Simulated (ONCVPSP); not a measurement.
**polonium, ONCV: configuration errors across variants**

* Element: Po
* Generator: ONCVPSP 4.0.1
* Type: optimised norm-conserving Vanderbilt (ONCV)
* Functional: LDA (Perdew-Zunger)
* Relativity: scalar-relativistic
* Frozen core: [Kr] 4d10 4f14
* Valence charge: 24
* Reference configuration: 5s2 5p6 5d10 6s2 6p4
* Partial waves: 5s+6s: rc 1.50 bohr, ncon 4, nbas 8, qcut 9.8 1/bohr, 3 projectors, debl 0.5 Ha; 5p+6p: rc 1.20 bohr, ncon 5, nbas 10, qcut 12.7 1/bohr, 2 projectors; 5d: rc 1.20 bohr, ncon 4, nbas 8, qcut 7.5 1/bohr, 2 projectors, debl 1.3 Ha
* Local potential: polynomial inside 1.10 bohr (lpopt 5, dvloc0 0 Ha)
* Core correction: none

In the s channel the program set the typed energies aside and used -6.325, -0.632, 0.250 Ha.

All-electron excitation energies from the reference (eV): (1) 5s2 5p6 5d10 6s2 6p3 9.433; (2) 5s2 5p6 5d10 6s2 6p2 26.717; (3) 5s2 5p6 5d10 6s2 6p1 52.592; (4) 5s2 5p6 5d9 6s2 6p4 39.851.

A true bound ghost makes a file unfit for plane-wave use even where its test errors are small: the radial tests pick states by their node count and pass the ghost by.

Errors AE − PS in meV (a dash: test not solved or not reliable):

```csv
change,(1),(2),(3),(4),bound ghosts,GHOST(+) flags above zero
base,-3.7,-11,-22,-15,none,s
"d: rc 0.88; local potential polynomial inside 0.88 bohr (lpopt 5, dvloc0 0 Ha)",-3.7,-11,-22,-9.6,d,"s, p, d"
"d: rc 1.06; local potential polynomial inside 1.06 bohr (lpopt 5, dvloc0 0 Ha)",-3.7,-11,-22,-14,none,s
d: rc 1.18,-3.7,-11,-22,-15,none,s
d: rc 1.42,-3.7,-11,-22,-15,none,s
d: rc 1.58,-3.7,-11,-22,-9.1,none,s
```

(1) Give the same row for: d: rc 1.66.

Results:

(1) -3.7, -11, -22, -2.9; bound ghosts: none; GHOST(+) flags above zero: s, d.

Time and hardware: 7 timed runs behind this took 5.6 to 6 s of wall time each (median 5.9 s), on one thread (processor not recorded).
